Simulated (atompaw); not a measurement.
## As: PAW (atompaw) pseudisation with PBE, scalar-relativistic reference atom.

As, PAW, made with atompaw 4.2.0.5 (PBE, scalar-relativistic). Core [Ar] 3d10, reference 4s1.5 4p3.5. Waves: 4s (bound): rc 2.30 bohr; 4s channel at 0.8 Ry: rc 1.50 bohr; 4p (bound): rc 2.30 bohr; 4p channel at 0.65 Ry: rc 2.30 bohr. Local part: ultrasoft scheme with l = 2 at 0.5 Ry, radius 1.70 bohr. Core correction: smooth core density matched at 1.20 bohr. Augmentation charge: gaussian compensation charge, radius 2.15 bohr; PAW radius 2.30 bohr; waves and projectors: custom rrkj gramschmidtortho.

All-electron outer shells of the reference configuration (PBE, scalar-relativistic, ld1.x):

```tsv
shell	level (eV)	outermost node (bohr)	outermost maximum (bohr)
3p	-134.54	0.22	0.52
3d	-41.48	–	0.47
4s	-14.94	0.73	1.61
4p	-5.52	0.78	1.97
```

(1) Is a potential produced?

Results:

(1) No. atompaw 4.2.0.5 stopped with "atompaw: The overlap operator has at least one negative eigenvalue!": the overlap operator built from these waves and projectors is not positive definite.

Time and hardware: the atompaw run behind this lasted 11 s of wall time on one thread (processor not recorded).
